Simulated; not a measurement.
Rn+, configuration [Hg] 6p5 (the NIST ground configuration). Method: scalar-relativistic Kohn-Sham, PBE, spin-polarised, spherical densities, finite nucleus; open shells are filled with parallel spins first (spin-orbit coupling, left out, can overturn this in heavy ions); Fermi nuclear charge, rms radius 5.6915 fm; computed with a radial shooting solver on a logarithmic mesh with Libxc functionals.

Unscreened Slater integrals over Kohn-Sham orbitals (eV). They are taken over the spin-up orbitals.

\begin{tabular}{lr}
integral & value \\ \hline
F0(6p,6p) & 10.473 \\
F2(6p,6p) & 5.6933 \\
F0(6p,6s) & 11.583 \\
G1(6p,6s) & 7.1362 \\
F0(6p,5d) & 12.912 \\
F2(6p,5d) & 4.0708 \\
G1(6p,5d) & 1.3625 \\
G3(6p,5d) & 1.2204 \\
F0(6s,6s) & 13.314 \\
F0(6s,5d) & 15.769 \\
G2(6s,5d) & 2.9661 \\
F0(5d,5d) & 22.783 \\
F2(5d,5d) & 12.024 \\
F4(5d,5d) & 8.1118 \\
\end{tabular}

Derived for the open shells (J is the average intra-shell exchange parameter used in DFT+U). 6p: J = F2/5 = 1.139 eV.

The run behind this took 0.32 s of wall time on one thread (processor not recorded).
